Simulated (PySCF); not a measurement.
**MP2, SCS-MP2 and SOS-MP2 from spin components**

System: C2H4Cl2, singlet, at a GFN2-xTB geometry. Level: PySCF with MP2/cc-pVDZ. Sums are taken with unrounded values, so a last digit can differ.

Input for PySCF:
```python
from pyscf import gto, scf, mp

mol = gto.Mole()
mol.atom = '''
    C    -1.614984   -0.561330    0.305070
    C    -0.178735   -0.140469    0.510168
    Cl    0.918676   -1.178009   -0.437013
    Cl    0.053482    1.555517    0.012515
    H    -1.889725   -0.475870   -0.743393
    H    -1.741539   -1.594524    0.620602
    H    -2.270123    0.075505    0.895238
    H     0.136999   -0.211960    1.552579
'''
mol.basis = 'cc-pvdz'
mol.charge = 0
mol.spin = 0
mol.verbose = 4
mol.max_memory = 1800
mol.build()

mf = scf.RHF(mol)
mf.kernel()

pt = mp.MP2(mf, frozen=12)
pt.kernel()
print('E(MP2) = %.10f' % pt.e_tot)
```

It gave an SCF energy of -997.074757 Eh, a same-spin correlation energy of -0.142074 Eh and an opposite-spin one of -0.418082 Eh.

Q: Work out the MP2, SCS-MP2 (6/5 and 1/3) and SOS-MP2 (1.3 and 0) correlation and total energies.

A: MP2: -0.418082 + (-0.142074) = -0.560156 Eh, total -997.634913 Eh, as the program printed. SCS-MP2: 1.2 × (-0.418082) + (-0.142074)/3 = -0.549057 Eh, total -997.623813 Eh. SOS-MP2: 1.3 × (-0.418082) = -0.543507 Eh, total -997.618264 Eh. Opposite spins carry 75 % of the MP2 correlation; same-spin pairs are already kept apart by exchange.
